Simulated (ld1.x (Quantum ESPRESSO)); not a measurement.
## LDA (PZ) TM dataset for antimony, scalar-relativistic all-electron reference.

* Element: antimony (Sb)
* Generator: ld1.x (Quantum ESPRESSO) 7.5
* Type: norm-conserving Troullier–Martins (Kleinman–Bylander form)
* Functional: LDA (PZ)
* Relativity: scalar-relativistic
* Frozen core: [Ar] 3d10 4s2
* Valence charge: 21
* Reference configuration: 4p6 4d10 5s2 5p3
* Partial waves: 5s (bound): rc 1.40 bohr; 4p (bound): rc 0.85 bohr; 4d (bound): rc 1.35 bohr
* Local potential: the d channel
* Core correction: none

Occupied shells without a wave of their own: 5p. They enter only through the test configuration that unscreens the potential.

Calculated quality:

```json
{
  "Cutoffs needed": "230 Ry and 260 Ry (the cutoffs (Ry, on a coarse ladder) from which the occupation-weighted sum of valence levels, in a spherical-Bessel basis at the reference potential, stays within 10 and 1 mRy of its value at 400 Ry)",
  "Ghost test": "ghost state, extra bound levels that the all-electron valence spectrum of the same l lacks: s at -131.1 eV; a true bound ghost makes a file unfit for plane-wave use (spherical-Bessel basis up to 400 Ry, 20 bohr box)",
  "Largest excitation error": "-81 meV (all-electron minus pseudo) for 4p6 4d10 5s2 5p0, out of 7 test configurations"
}
```

Generation and tests took about 2.8 s on one core of a shared server CPU.
